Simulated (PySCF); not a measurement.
**Mayer bond orders and bond lengths**

cis-Zr(SMe2)2F4, C4H12F4S2Zr (singlet state).
Geometry (PBE0-D3(BJ)/def2-SVP, Å), atoms numbered from 1 in this order:
```
atom  x, y, z in Å
Zr1   -0.7237    0.0234   -0.7223
S2    -0.7845   -0.0348    2.1051
C3    -1.9229   -1.4155    2.3408
C4    -1.8673    1.3756    2.4111
H5    -2.8069   -1.2811    1.7016
H6    -2.2101   -1.4976    3.3979
H7    -1.3842   -2.3184    2.0258
H8    -2.7552    1.3106    1.7664
H9    -2.1535    1.4154    3.4710
H10   -1.2925    2.2715    2.1428
F11   -0.4930    0.0500   -2.6365
S12    2.1040   -0.0287   -0.7654
C13    2.4160    1.3977   -1.8257
C14    2.3537   -1.3934   -1.9196
H15    1.7793    1.3441   -2.7199
H16    3.4784    1.4432   -2.1016
H17    2.1421    2.2845   -1.2398
H18    1.7221   -1.2492   -2.8076
H19    3.4136   -1.4696   -2.1983
H20    2.0357   -2.3040   -1.3958
F21   -2.6393    0.0497   -0.5038
F22   -0.2480    1.8454   -0.2401
F23   -0.3067   -1.8293   -0.3079
```

Bond orders from the PBE0/pcSseg-1 (def2-TZVP on Zr) density (PySCF). Isolated species at its PBE0-D3(BJ)/def2-SVP geometry, gas phase. Atoms past krypton carry effective core potentials; spin–orbit coupling is left out.

Problem. Give the Mayer order of every bond between heavy atoms, beside its length.

Solution. 
```
   bond  length (Å)  Mayer order
 Zr1–S2       2.829        0.290
Zr1–F11       1.928        0.902
Zr1–S12       2.828        0.290
Zr1–F21       1.928        0.902
Zr1–F22       1.944        0.862
Zr1–F23       1.944        0.860
  S2–C3       1.805        0.961
  S2–C4       1.804        0.961
S12–C13       1.804        0.961
S12–C14       1.805        0.961
```

By pair of heavy elements: S–Zr: all 2 within 0.02 of one another (0.290 to 0.290). F–Zr: lowest Zr1–F23 and Zr1–F22 (0.860, 1.944 Å), highest Zr1–F11 and Zr1–F21 (0.902, 1.928 Å). C–S: all 4 within 0.02 of one another (0.961 to 0.961). Bonds named together lie within 0.004.

Problem. And the bonds to hydrogen?

Solution. C–H: 0.93 to 0.95 (12 bonds).

Problem. Sum the orders of all bonds at each heavy atom with more than one neighbour.

Solution. Zr1 4.106, S2 2.212, C3 3.780, C4 3.780, S12 2.212, C13 3.780, C14 3.779. Orders between atoms that aren't bonded are not in these sums.

For a closed shell the Mayer order of atoms A and B is Σ (PS)μν (PS)νμ over the basis functions μ on A and ν on B, with P the density and S the overlap matrix.

The PBE0/pcSseg-1 Zr:def2-TZVP NMR shielding run behind this (23 atoms in its input) took 60 s of wall time on 2 threads of Intel Xeon 6975P-C, with a peak memory of 2.4 GiB. The host was shared with other jobs, which can slow a run.
